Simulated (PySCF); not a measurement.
Pa(77+) (protactinium, charge +77) across methods

[Ne] 3s2 3p2, high-spin 3P determinant. Computed with PySCF 2.14 in an uncontracted even-tempered set (16 s from 27 bohr⁻², ratio 2.5; 13 p from 35 bohr⁻², ratio 2.5; 4 d from 130 bohr⁻², ratio 2.7; 4 f from 200 bohr⁻², ratio 2.7), with scalar relativity by spin-free X2C-1e.

```json
{"method": "PBE0", "E (hartree)": "-19296.07", "mean ε 3s α (eV)": "-11325.0", "mean ε 3s β (eV)": "-11280.9", "mean ε 3p α (eV)": "-10368.4", "Σ⟨r²⟩ (bohr²)": "0.1193", "⟨S²⟩": "2.000"}
{"method": "r2SCAN", "E (hartree)": "-19296.02", "mean ε 3s α (eV)": "-11309.6", "mean ε 3s β (eV)": "-11265.3", "mean ε 3p α (eV)": "-10354.8", "Σ⟨r²⟩ (bohr²)": "0.1194", "⟨S²⟩": "2.000"}
{"method": "LDA", "E (hartree)": "-19280.90", "mean ε 3s α (eV)": "-11292.4", "mean ε 3s β (eV)": "-11260.9", "mean ε 3p α (eV)": "-10344.6", "Σ⟨r²⟩ (bohr²)": "0.1194", "⟨S²⟩": "2.000"}
{"method": "B97-3", "E (hartree)": "-19295.59", "mean ε 3s α (eV)": "-11326.9", "mean ε 3s β (eV)": "-11282.3", "mean ε 3p α (eV)": "-10369.4", "Σ⟨r²⟩ (bohr²)": "0.1193", "⟨S²⟩": "2.000"}
{"method": "PBE", "E (hartree)": "-19296.83", "mean ε 3s α (eV)": "-11299.3", "mean ε 3s β (eV)": "-11265.2", "mean ε 3p α (eV)": "-10348.6", "Σ⟨r²⟩ (bohr²)": "0.1193", "⟨S²⟩": "2.000"}
{"method": "MN15", "E (hartree)": "-19315.71", "mean ε 3s α (eV)": "-11301.2", "mean ε 3s β (eV)": "-11301.6", "mean ε 3p α (eV)": "-10365.0", "Σ⟨r²⟩ (bohr²)": "0.1190", "⟨S²⟩": "2.000"}
```

**Question.** Estimate the same row for UHF.

**Answer.** E (hartree) = -19293.22294; mean ε 3s α (eV) = -11400.5; mean ε 3s β (eV) = -11326.0; mean ε 3p α (eV) = -10426.5; Σ⟨r²⟩ (bohr²) = 0.1194; ⟨S²⟩ = 2.000.

Spin-orbit coupling is strong in this species (close to jj coupling), so the high-spin LS determinant is a model state, not a physical level.
